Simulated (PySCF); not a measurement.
## Dy(NC)3 at several levels of theory

Computed with PySCF 2.14.0 (density fitting, no spin-orbit coupling) at the geometry relaxed with PBE0:

```xyz
7
Dy(NC)3 (singlet in the valence; each metal's 4f electrons, 9 of them, lie in its core potential, out of spins and levels)
Dy    0.0000    0.0000    0.0000
N     2.1975    0.0000    0.0000
C     3.3846    0.0001    0.0000
N    -1.0988    1.9031    0.0000
C    -1.6923    2.9311    0.0000
N    -1.0987   -1.9031    0.0000
C    -1.6922   -2.9311    0.0000
```

```tsv
level	basis	state	HOMO (eV)	gap (eV)	charge on Dy1 (e)	population of f-type functions on Dy1 (polarisation alone where 4f lies in the core)	dipole about the centre of mass (D)	largest force component (eV/Å)
PBE0	Dy lcecp-1-SVP with ECP55, N def2-SVP, C def2-SVP	singlet	-8.77	5.27	1.38	0.05	0.00	0.00
wB97X	the same	singlet	-11.38	10.01	1.39	0.06	0.00	0.37
PBE0	Dy lcecp-1-TZVP with ECP55, N def2-TZVP, C def2-TZVP	singlet	-8.91	5.41	1.82	0.06	0.00	0.93
```

In the lcecp rows the 4f levels are missing from HOMO and gap, and the state counts the valence alone.

Charges are Mulliken's, which hang on the basis. The relaxation used the grid (50, 194), these runs (75, 302) or, all-electron (x2c bases, spin-free X2C Hamiltonian), (99, 590).

(1) What does BLYP with Dy lcecp-1-SVP with ECP55, N def2-SVP, C def2-SVP give here?

An lcecp potential fixes the number of 4f electrons, so in runs with it no electron can move into or out of that shell.

Answers

(1) state singlet, HOMO (eV) -7.05, gap (eV) 2.70, charge on Dy1 (e) 1.13, population of f-type functions on Dy1 (polarisation alone where 4f lies in the core) 0.05, dipole about the centre of mass (D) 0.00, largest force component (eV/Å) 1.33. Time: 6.6 s on 2 threads of Arm Neoverse V1 (shared host), from an already converged density.
